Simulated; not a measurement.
CH₅FS₂Si, SMILES `C[SiH](F)SS`, 10 atoms. Charge 0, multiplicity 1. All runs use 4 threads of an AMD EPYC 7B13 on a shared host. Correlated methods freeze the cores.

Question: Give the basis size and wall time and peak host memory of each of these runs. RKS PBE0-D4/def2-TZVP relaxation (9 steps); RKS SPW92 (LDA)/def2-TZVPP energy; RHF-CCSD(T)/def2-TZVPP energy; RKS PBE0-D4/def2-QZVPP energy; RKS revPBE-D4/def2-TZVPP energy; RKS ωB97M-V/def2-SVP energy; RKS PBE0-D4/def2-TZVP frequencies; RKS ωB97M-V/def2-QZVPP energy; direct RPA on PBE orbitals/def2-TZVPP energy; RKS BLYP-D4/def2-TZVPP energy; RHF-MP2/def2-QZVPP energy; RKS B97M-V/def2-TZVPP energy. (An estimate is asked.)

Answer: Computed: Other jobs shared the machine, so times are rough.

| level | job | functions | wall time | peak host memory (GiB) |
| --- | --- | --- | --- | --- |
| RKS SPW92 (LDA)/def2-TZVPP | energy | 258 | 1.3 s | 0.38 |
| RKS revPBE-D4/def2-TZVPP | energy | 258 | 1.9 s | 0.4 |
| RKS BLYP-D4/def2-TZVPP | energy | 258 | 1.9 s | 0.4 |
| RKS ωB97M-V/def2-SVP | energy | 107 | 3.9 s | 0.51 |
| direct RPA on PBE orbitals/def2-TZVPP | energy | 258 | 4.7 s | 0.61 |
| RKS B97M-V/def2-TZVPP | energy | 258 | 7.5 s | 0.48 |
| RKS PBE0-D4/def2-QZVPP | energy | 474 | 9 s | 2 |
| RKS ωB97M-V/def2-QZVPP | energy | 474 | 18 s | 2.3 |
| RHF-MP2/def2-QZVPP | energy | 474 | 19 s | 2.9 |
| RKS PBE0-D4/def2-TZVP | relaxation (9 steps) | 203 | 32 s | 0.63 |
| RHF-CCSD(T)/def2-TZVPP | energy | 258 | 2 min | 5.6 |
| RKS PBE0-D4/def2-TZVP | frequencies | 203 | 2.1 min | 0.63 |
